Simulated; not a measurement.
# How the barrier moves along a series

Four-centre ligand exchange: in every member these bonds form or tighten: H–H, O–Si; these break or loosen: H–O, H–Si. Only the spectator groups change.

Gas-phase electronic energies, without zero-point energy, by CCSD(T) at an estimated basis limit (MP2 extrapolated from triple and quadruple zeta, plus CCSD(T) − MP2 in triple zeta); the program, def2-TZVPP and QZVPP, frozen cores, on PBE0-D4/def2-TZVP structures. Extrapolation: Hartree–Fock as exp(−7.88 √X), correlation as X^−2.97. All energies, in kcal/mol, count from the separated reactants, without counterpoise correction; the start and end structures are the complexes reached by relaxing down from the saddle, and deeper ones may exist. Brackets give SMILES, or, where every atom is bracketed, only which atoms are joined. Steps whose reference was doubtful or whose search ended elsewhere are left out.

| reactants | products | start structure | saddle | end structure | saddle by PBE0-D4/TZ |
| --- | --- | --- | --- | --- | --- |
| CH₄O ([CH3][OH]) + SiH₄ | CH₆OSi ([CH3][O][SiH3]) + H₂ | -2.36 | 35.89 | -16.68 | 31.87 |
| CH₆Si ([CH3][SiH3]) + H₂O | CH₆OSi ([CH3][SiH2][OH]) + H₂ | -2.03 | 39.39 | -17.69 | 34.31 |
| Si₂H₆ ([SiH3][SiH3]) + CH₄O ([CH3][OH]) | CH₈OSi₂ ([CH3][O][SiH2][SiH3]) + H₂ | -2.81 | 35.05 | -15.07 | 31.07 |
| CH₆Si ([CH3][SiH3]) + CH₄O ([CH3][OH]) | C₂H₈OSi (CO[SiH2]C) + H₂ | -2.74 | ? | -19.03 | 31.09 |
| Si₄H₁₀O ([OH][Si]([SiH3])([SiH3])[SiH3]) + SiH₄ | Si₅H₁₂O ([SiH3][O][Si]([SiH3])([SiH3])[SiH3]) + H₂ | -2.70 | 35.16 | -21.21 | 30.93 |

**Question.** What is the height of the saddle for CH₆Si ([CH3][SiH3]) + CH₄O ([CH3][OH])? (Judge from chemistry; the value comes from the calculation.)

**Answer.** The calculation gives: 34.85 kcal/mol relative to the separated reactants, the lowest of the series; above its start structure the barrier is 34.85 − (-2.74) ≈ 37.59 kcal/mol.

**Question.** With the table complete, does the saddle's height follow the energy of the end structure?

**Answer.** Hardly: the correlation over these 5 members is only 0.11.

**Question.** How do the PBE0-D4 saddles lie against the coupled-cluster estimate?

**Answer.** All lower, by 3.76 to 5.09 kcal/mol.

No T1 diagnostic of these runs exceeds 0.015.

For scale, one of the runs: CCSD(T)/def2-TZVPP, 437 basis functions, launched by `dft run in.yaml --threads 4 --pin off --events-out ev --progress --plain --max-ram 63488MiB --backend cuda --devices 0, --max-vram 37GiB`. Hardware: 4 CPU threads of an AMD EPYC 7R13 and a share of one NVIDIA H100, shared host. Wall time 27 s; peak host memory 1 GiB.
